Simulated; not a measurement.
Numerical settings for the rutherfordium ion Rf+, [Rn] 5f14 6d1 7s2. All-electron calculation, Dirac Kohn-Sham, LDA (Slater exchange, Perdew-Wang correlation), spin-unpolarised, spherical densities, finite nucleus; open shells are shared between the two j in proportion to 2j + 1; Fermi nuclear charge, rms radius 5.95 fm (estimated from 0.836 A^(1/3) + 0.57 fm). Program: a radial shooting solver on a logarithmic mesh with Libxc functionals. The defaults (mesh step 0.008 in ln r, mesh end at 40 bohr or more with all orbitals vanishing there, Anderson mixing 0.5 over 9 steps, residual threshold near 1e-9 with the energy settled to 1e-9 hartree or 1e-11 of itself, here a cap of 73 iterations) give E = -38694.189 hartree and 6d5/2 at -9.269 eV in 15 iterations. Run on one thread of a shared host, so times are rough (Arm Neoverse V2): 0.19 s of CPU time, 0.19 s wall, 15 iterations on 2398 mesh points. Changes against that run (0 stands for a change within the tolerance of the run):

setting	iterations	converged	E (mhartree)	e(6d5/2) (meV)	CPU (s)
mesh step in ln r 0.02	15	yes	+0.00343	0	0.09
mesh step in ln r 0.2	4	no	diverged	-	0.01
mesh step in ln r 0.05	15	yes	+0.902	-0.0282	0.04
mesh end (bohr) 2	13	level above zero	+1.96e+04	+8.86e+04	0.14
mesh end (bohr) 12	15	yes	+0.00198	+0.235	0.18
residual threshold 0.01	9	yes	0	+3.14	0.15
residual threshold 1e-05	11	yes	0	-0.151	0.17
mixing 1	13	yes	0	0	0.18
linear mixing, mixing 0.05	73	no	+0.891	-84.7	0.83
linear mixing, mixing 1	73	no	+7.8e+05	-1.31e+06	3.9
mixing history 20	19	yes	0	0	0.23
iteration cap 3	3	no	+77	-512	0.07

Settled on a wrong energy, with an occupied level pushed above zero by the early mesh end: mesh end (bohr) 2 (+19.6 hartree). Apart from these: no run marked as converged misses the energy by more than 1 mhartree. A mesh that ends early acts as a hard wall.
